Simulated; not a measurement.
Reactions of `NCC(O)=S`.

Computed with an electronic-structure code on PBE0-D4/def2-TZVP structures; ΔE is electronic, products minus reactants. CCSD(T)/CBS is the MP2 limit (def2-TZVPP, def2-QZVPP) plus CCSD(T) − MP2 in def2-TZVPP, frozen cores. This one scheme is used for every species, atoms too. Functionals use def2-TZVPP. Open shells (•) are unrestricted, without spin–orbit coupling. Spin–orbit coupling would lower the free atoms: a little for C, O, S. Bonds to Se are less sure, by a few kJ/mol each and by 10 to 20 or more in all where they break to atoms, as the def2 sets lack core-valence functions. Scalar relativity is left out up to krypton. One conformer a species, not always the lowest.

```tsv
reaction	CCSD(T)/CBS(def2) (kcal/mol)
`NCC(O)=S` → `N=CSCO`	11.9
`NCC(O)=S` + H₂Se → `OC(=S)[SeH]` + CH₃NH₂	?
`NCC(O)=S` + H₂O → `OC(O)=S` + CH₃NH₂	3.6
`NCC(O)=S` → `[CH2]` (triplet) + `NC(O)=S`	?
`NCC(O)=S` → `N=C(O)CS`	-4.2
`NCC(O)=S` → 2 C• + 5 H• + N• + O• + S•	908.9
`NCC(O)=S` → `N=C(S)CO`	8.1
`NCC(O)=S` + BH₃ → `BCC(O)=S` + NH₃	-15.8
`NCC(O)=S` + `PS` → `NCSP` + `OC=S`	9.1
`NCC(O)=S` + H₂ → `CC(O)=S` + NH₃	?
```

(1) Fill in the missing values. (Estimate.)

Largest T1 diagnostic: 0.018, for `OC=S`.

Answers

(1) The program gave: `NCC(O)=S` + H₂Se → `OC(=S)[SeH]` + CH₃NH₂: +4.5 kcal/mol; `NCC(O)=S` → `[CH2]` (triplet) + `NC(O)=S`: +88.0 kcal/mol; `NCC(O)=S` + H₂ → `CC(O)=S` + NH₃: -23.9 kcal/mol.

Wall-clock times of runs on species here (2 to 10 atoms): PBE0-D4/def2-TZVPP single point (19 runs), 0.05 to 4.5 s each; PBE0-D4/def2-TZVP vibrational analysis (15 runs), 0.15 s to 3.3 min each. They ran on 2 to 4 threads of various AMD EPYC, Arm Neoverse and Intel Xeon processors (where recorded). Some hosts were shared, so the times are rough. The program was a development build.
